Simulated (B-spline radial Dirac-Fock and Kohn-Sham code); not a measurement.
# Relative intensities of the L2 lines, Lu to At

Method: independent-particle radiative and Coulomb Auger rates from relativistic LDA hole-state orbitals, with Dirac-Fock energies. Computed with an atomic code on a B-spline grid. Each entry is the share of the radiative L2 rate in per cent; values in brackets are the Scofield rates tabulated in xraylib.

| Z | element | Lη | Lβ1 | Lγ5 | Lγ1 | radiative width (eV) |
| --- | --- | --- | --- | --- | --- | --- |
| 71 | Lu | 2.13 (2.21) | 82.3 (82.2) | 0.523 (0.536) | 14.7 (14.8) | 1.13 |
| 72 | Hf | 2.12 (2.15) | 82.1 (82.0) | 0.525 (0.538) | 14.8 (14.9) | 1.21 |
| 73 | Ta | 2.12 (2.19) | 81.9 (81.7) | 0.526 (0.539) | 15.0 (15.0) | 1.30 |
| 74 | W | 2.12 (2.19) | 81.6 (81.4) | 0.528 (0.540) | 15.1 (15.2) | 1.39 |
| 75 | Re | 2.11 (2.14) | 81.3 (81.2) | 0.529 (0.542) | 15.2 (15.3) | 1.49 |
| 76 | Os | 2.11 (2.18) | 81.0 (80.8) | 0.531 (0.543) | 15.3 (15.4) | 1.60 |
| 77 | Ir | 2.10 (2.16) | 80.6 (80.4) | 0.533 (0.544) | 15.4 (15.5) | 1.71 |
| 78 | Pt | 2.10 (2.16) | 80.2 (80.1) | 0.534 (0.546) | 15.5 (15.6) | 1.83 |
| 79 | Au | 2.09 (2.16) | 79.9 (79.8) | 0.536 (0.548) | 15.7 (15.8) | 1.95 |
| 80 | Hg | 2.09 (2.15) | 79.6 (79.5) | 0.538 (0.550) | 15.8 (15.9) | 2.08 |
| 81 | Tl | 2.09 (2.15) | 79.3 (79.2) | 0.540 (0.552) | 15.9 (16.0) | 2.22 |
| 82 | Pb | 2.08 (2.15) | 79.0 (79.1) | 0.542 (0.555) | 16.0 (16.2) | 2.36 |
| 83 | Bi | 2.08 (2.14) | 78.7 (78.6) | 0.545 (0.556) | 16.1 (16.2) | 2.51 |
| 84 | Po | 2.08 (2.14) | 78.4 (78.3) | 0.547 (0.559) | 16.2 (16.3) | 2.67 |
| 85 | At | 2.08 (2.14) | 78.1 (78.0) | 0.550 (0.561) | 16.4 (16.5) | 2.84 |
